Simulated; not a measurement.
Md II, configuration [Rn] 5f13 7s1 (the NIST ground configuration).

All-electron calculation, scalar-relativistic Kohn-Sham, Slater X-alpha with alpha = 0.665, spin-polarised, spherical densities, point nucleus; open shells are filled with parallel spins first (spin-orbit coupling, left out, can overturn this in heavy ions). Program: a radial shooting solver on a logarithmic mesh with Libxc functionals.

Energy parts (hartree):
total: -35624.3014
kinetic: 44049.7271
electron-nucleus: -92196.5203
Hartree: 13054.5238
exchange: -532.0321

Orbitals (lengths in bohr, moments of r in powers of bohr; r(max) is where P^2 peaks):
orbital  occ.  eigenvalue (hartree)   <1/r>    r(max)
1s up       1             -5386.956   148.0  0.006747
1s down     1             -5386.956   148.0  0.006747
2s up       1             -1045.300   34.88   0.04145
2s down     1             -1045.299   34.88   0.04145
2p up       3             -833.9639   27.26   0.03661
2p down     3             -833.9635   27.26   0.03661
3s up       1             -271.5436   12.69    0.1183
3s down     1             -271.5383   12.69    0.1183
3p up       3             -214.2002   10.60    0.1238
3p down     3             -214.1946   10.60    0.1238
3d up       5             -171.9968   9.710    0.1016
3d down     5             -171.9922   9.711    0.1016
4s up       1             -72.82538   5.561    0.2623
4s down     1             -72.82133   5.561    0.2623
4p up       3             -54.20246   4.736    0.2856
4p down     3             -54.19864   4.736    0.2856
4d up       5             -38.13442   4.270    0.2881
4d down     5             -38.13019   4.270    0.2881
4f up       7             -21.97547   3.932    0.2456
4f down     7             -21.96975   3.932    0.2456
5s up       1             -16.94321   2.584    0.5321
5s down     1             -16.92646   2.585    0.5320
5p up       3             -10.93997   2.179    0.5981
5p down     3             -10.91930   2.180    0.5980
5d up       5              -5.40720   1.830    0.6662
5d down     5              -5.38377   1.831    0.6660
5f up       7              -0.41503   1.242    0.8056
5f down     6              -0.39051   1.244    0.8053
6s up       1              -2.50223   1.086     1.115
6s down     1              -2.48032   1.085     1.115
6p up       3              -1.15094  0.8138     1.374
6p down     3              -1.12947  0.8161     1.375
7s up       1              -0.35281  0.3578     3.003
7s down     0              -0.29532  0.3637     2.933

The highest occupied level is 7s up at -9.600 eV. The density falls to 0.001 e/bohr^3 at r = 4.34 bohr. Summed over all electrons, <r^2> = 66.44 bohr^2, which gives a Langevin (diamagnetic) susceptibility term of -52.6 x 10^-6 cm^3/mol. For comparison, the ionisation energy in NIST's Atomic Spectra Database is 12.4 eV (semi-empirical). In exact Kohn-Sham theory the highest level is minus the ionisation energy, but local and semilocal functionals leave it too shallow, through self-interaction and a potential that decays too fast; potentials with the right tail come closer.

The run behind this took 0.52 s of wall time on one thread (processor not recorded).
